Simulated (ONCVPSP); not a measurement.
# Building the ONCV potential for Cu (PBE, scalar-relativistic).

Input for ONCVPSP 4.0.1:

```
# ATOM AND REFERENCE CONFIGURATION
# atsym  z   nc   nv     iexc    psfile
  Cu 29.00    5    2        4      upf
#
#   n    l    f
    1    0    2.00
    2    0    2.00
    2    1    6.00
    3    0    2.00
    3    1    6.00
    3    2   10.00
    4    1    1.00
#
# PSEUDOPOTENTIAL AND OPTIMIZATION
# lmax
    2
#
#   l,   rc,      ep,       ncon, nbas, qcut
    0    2.25    0.02    5    8    2.60
    1    2.90    0.00    3    8    2.70
    2    0.75    0.00    3    6   14.10
#
# LOCAL POTENTIAL
# lloc, lpopt,  rc(5),   dvloc0
    4    5    0.65    4.00
#
# VANDERBILT-KLEINMAN-BYLANDER PROJECTORs
# l, nproj, debl
    0    2    2.50
    1    2    1.10
    2    3    3.90
#
# MODEL CORE CHARGE
# icmod, fcfact, rcfact
    1    0.45    0.00
#
# LOG DERIVATIVE ANALYSIS
# epsh1, epsh2, depsh
   -2.00    5.00    0.02
#
# OUTPUT GRID
# rlmax, drl
    6.00    0.01
#
# TEST CONFIGURATIONS
# ncnf
    4
# nvcnf
#   n    l    f
    3
    3    2   10.00
    4    1    0.00
    4    0    1.00
#
    2
    3    2   10.00
    4    1    0.00
#
    2
    3    2    9.00
    4    1    0.00
#
    2
    3    2    8.00
    4    1    0.00
#
```

Command:

```bash
oncvpsp.x < Cu.dat > Cu.out
```

Output (shortened: citation, most of the input echo, consistency checks and plot data are left out):

```
ONCVPSP  (Optimized Norm-Conservinng Vanderbilt PSeudopotential)
scalar-relativistic version 4.0.1

#   n    l    f        energy (Ha)
    1    0    2.00    -3.2535258E+02
    2    0    2.00    -3.9117650E+01
    2    1    6.00    -3.3771129E+01
    3    0    2.00    -4.2934680E+00
    3    1    6.00    -2.7300368E+00
    3    2   10.00    -2.6287165E-01
    4    1    1.00    -6.3023465E-02

Reference configufation results
  iterations    34
  all-electron total energy (Ha)   -1.65469714D+03

Begin loop to  construct optimized pseudo wave functions
and semi-local pseudopoentials for all angular momenta

WARNING wellstate: moderately localized bound state found for n= 4 l=  0
WARNING scattering state with energy  0.05000000
WARNING will be used for the first projector

   Wellstate for l =  0  n =  5
     eigenvalue =   0.0500
     asymptotic potential =   0.5500
     half-point radius = 12.6146

   Wellstate for l =  0  n =  6
     eigenvalue =   2.5500
     asymptotic potential =   3.0500
     half-point radius =  3.7160

Calculating optimized projector #   1

 for l=   0

    Fraction of norm inside rc  0.089245
    Optimizing pswf for qcut=   2.59 a_B^-1,  ecut=   3.36 Ha
    Residual kinetic energy error=  3.02D-03 Ha

    Energy error per electron        Cutoff
         Ha          eV             Ha
         0.01000     0.27211        1.82
         0.00100     0.02721        6.32
         0.00010     0.00272       25.30
         0.00001     0.00027       31.52

Calculating optimized projector #   2

 for l=   0

    Fraction of norm inside rc  0.158440
    Optimizing pswf for qcut=   2.59 a_B^-1,  ecut=   3.36 Ha
    Residual kinetic energy error=  2.48D-01 Ha

    Energy error per electron        Cutoff
         Ha          eV             Ha
         0.01000     0.27211       11.14
         0.00100     0.02721       29.51
         0.00010     0.00272       37.41
         0.00001     0.00027       42.94

   Wellstate for l =  1  n =  6
     eigenvalue =   1.0370
     asymptotic potential =   1.5370
     half-point radius =  6.2025

Calculating optimized projector #   1

 for l=   1

    Fraction of norm inside rc  0.231260
    Optimizing pswf for qcut=   2.69 a_B^-1,  ecut=   3.63 Ha
    Residual kinetic energy error=  1.41D-05 Ha

    Energy error per electron        Cutoff
         Ha          eV             Ha
         0.01000     0.27211        0.75
         0.00100     0.02721        1.37
         0.00010     0.00272        1.96
         0.00001     0.00027        4.52

Calculating optimized projector #   2

 for l=   1

    Fraction of norm inside rc  0.165847
    Optimizing pswf for qcut=   2.69 a_B^-1,  ecut=   3.63 Ha
    Residual kinetic energy error=  6.19D-04 Ha

    Energy error per electron        Cutoff
         Ha          eV             Ha
         0.01000     0.27211        2.05
         0.00100     0.02721        3.31
         0.00010     0.00272        8.71
         0.00001     0.00027       31.33

   Wellstate for l =  2  n =  5
     eigenvalue =   3.6371
     asymptotic potential =   4.1371
     half-point radius =  2.4831

   Wellstate for l =  2  n =  6
     eigenvalue =   7.5371
     asymptotic potential =   8.0371
     half-point radius =  2.2869

Calculating optimized projector #   1

 for l=   2

    Fraction of norm inside rc  0.411165
    Optimizing pswf for qcut=  14.08 a_B^-1,  ecut=  99.14 Ha
    Residual kinetic energy error=  3.62D-03 Ha

    Energy error per electron        Cutoff
         Ha          eV             Ha
         0.01000     0.27211       89.72
         0.00100     0.02721      204.96
         0.00010     0.00272      353.79

Calculating optimized projector #   2

 for l=   2

    Fraction of norm inside rc  0.053251
    Optimizing pswf for qcut=  14.08 a_B^-1,  ecut=  99.14 Ha
    Residual kinetic energy error=  2.01D-03 Ha

    Energy error per electron        Cutoff
         Ha          eV             Ha
         0.01000     0.27211       84.62
         0.00100     0.02721      105.48
         0.00010     0.00272      189.12
         0.00001     0.00027      326.18

Calculating optimized projector #   3

 for l=   2

    Fraction of norm inside rc  0.033549
    Optimizing pswf for qcut=  14.08 a_B^-1,  ecut=  99.14 Ha
    Residual kinetic energy error=  4.76D-03 Ha

    Energy error per electron        Cutoff
         Ha          eV             Ha
         0.01000     0.27211       91.82
         0.00100     0.02721      113.35
         0.00010     0.00272      257.84
         0.00001     0.00027      417.61

Construct Vanderbilt / Kleinmman-Bylander projectors

B matrix Hermiticity error, ll=   0
   1   2    5.7741E-05

  Orthonormal projector coefficients  1.3819E+01  1.3583E+00

B matrix Hermiticity error, ll=   1
   1   2   -2.1200E-05

  Orthonormal projector coefficients  4.9671E+00  2.6036E-01

B matrix Hermiticity error, ll=   2
   1   2   -4.9061E-04
   1   3    8.5274E-04
   2   3    2.0391E-04

  Orthonormal projector coefficients -1.4876E+02 -1.7885E+01 -7.0283E+00

Model core correction analysis
  based on d2Exc/dn_idn_j

d2excae - all-electron derivatives

   -2.503500D-02   -2.225829D-03
   -2.441015D-03   -4.147152D-03

d2excps - pseudofunction derivatives with no core correction

   -4.080998D-02   -2.420568D-03
   -2.643877D-03   -4.321851D-03

rms 2nd derivative error    7.889229E-03

Polynomial model core charge

d2excps - pseudofunction derivatives with core correction

   -3.004971D-02   -2.213930D-03
   -2.428893D-03   -4.070059D-03

rms 2nd derivative error    2.507667E-03

Pseudoatom total energy  -50.373547

Diagnostic tests using Vanderbilt-Kleinman-Bylander pseudopotentials
  1 or more projectors used as specified by nproj input data

   l    rcore       rmatch      e in        delta e   norm test  slope test

   0   2.2625283   2.3312236   0.0500000   0.0000003   1.0000520   1.0000520
   0   2.2625283   2.3312236   2.5500000   0.0000326   1.0001637   1.0001637

   1   2.9087689   2.9970854  -0.0630235   0.0000070   1.0000674   0.9993492
   1   2.9087689   2.9970854   1.0369765   0.0000256   1.0000270   1.0000270

   2   0.7526024   0.7754530  -0.2628717  -0.0002809   1.0000260   0.9991405
   2   0.7526024   0.7754530   3.6371283  -0.0002779   1.0004634   1.0004634
   2   0.7526024   0.7754530   7.5371283   0.0000932   1.0007184   1.0007184

 Testing for bound ghosts
   n   l    E NL Schr. Eq   E Basis Diag.   E Cutoff

       0                       -6.146270     51.25  WARNING - GHOST(-)
       0                       -0.218391     51.25  WARNING - GHOST(-)

       1                       -0.706768     35.54  WARNING - GHOST(-)
   2   1       -0.063017       -0.053749     35.54

   3   2       -0.263153       -0.171615    454.24

 Testing for highly-localized positive-energy ghosts
       l    <radius>/rc     E Basis Diag.   E Cutoff

       2        0.971907      261.090828    454.24  WARNING - GHOST(+)

Test configuration 0

   n   l     f        eae           eps        diff
   1   0  2.0000 -325.35257577
   2   0  2.0000  -39.11764987
   2   1  6.0000  -33.77112875
   3   0  2.0000   -4.29346797
   3   1  6.0000   -2.73003682
   3   2 10.0000   -0.26287165   -0.26315255   -2.81D-04
   4   1  1.0000   -0.06302347   -0.06301651    6.95D-06

    Total energies and differences
      AE_ref= -1.65469714D+03  AE_tst= -1.65469714D+03  dif=  0.00D+00
      PS_ref= -5.03735465D+01  PS_tst= -5.03735465D+01  dif=  7.82D-14
      PSP excitation error= -7.82D-14

Test configuration 1

   n   l     f        eae           eps        diff
   1   0  2.0000 -325.27451999
   2   0  2.0000  -39.04522397
   2   1  6.0000  -33.69828223
   3   0  2.0000   -4.21529237
   3   1  6.0000   -2.65123870
   3   2 10.0000   -0.18516466   -0.18611805   -9.53D-04
   4   0  1.0000   -0.16941097   -0.16909915    3.12D-04

    Total energies and differences
      AE_ref= -1.65469714D+03  AE_tst= -1.65484922D+03  dif= -1.52D-01
      PS_ref= -5.03735465D+01  PS_tst= -5.05256006D+01  dif= -1.52D-01
      PSP excitation error= -2.84D-05

Test configuration 2

   n   l     f        eae           eps        diff
   1   0  2.0000 -325.59186900
   2   0  2.0000  -39.35290449
   2   1  6.0000  -34.00678728
   3   0  2.0000   -4.53200588
   3   1  6.0000   -2.96913099
   3   2 10.0000   -0.50194273   -0.50203751   -9.48D-05

    Total energies and differences
      AE_ref= -1.65469714D+03  AE_tst= -1.65454971D+03  dif=  1.47D-01
      PS_ref= -5.03735465D+01  PS_tst= -5.02259727D+01  dif=  1.48D-01
      PSP excitation error= -1.43D-04

Test configuration 3

   n   l     f        eae           eps        diff
   1   0  2.0000 -326.21755518
   2   0  2.0000  -39.99094519
   2   1  6.0000  -34.64342349
   3   0  2.0000   -5.15541721
   3   1  6.0000   -3.58743895
   3   2  9.0000   -1.08881248   -1.09583933   -7.03D-03

    Total energies and differences
      AE_ref= -1.65469714D+03  AE_tst= -1.65376575D+03  dif=  9.31D-01
      PS_ref= -5.03735465D+01  PS_tst= -4.94393145D+01  dif=  9.34D-01
      PSP excitation error= -2.85D-03

Test configuration 4

psatom: WARNING lschvkbb convergence error n,l,iter=   2   1   3
ea(ii),et,emin,emax -6.301651E-02 -6.931817E-02 -6.931817E-02 -6.931817E-02
run_config: WARNING for fully non-local PS atom, stg. 1
 WARNING no output for configuration 5
```

Note: ghosts flagged at negative energy: s at -167.2 eV, p at -19.2 eV (a further GHOST(-) flag falls on a real empty level of the atom); GHOST(+) flags only above 600 eV. A true bound ghost makes a file unfit for plane-wave use.

The run took about 3.4 s on one core of a shared server CPU.
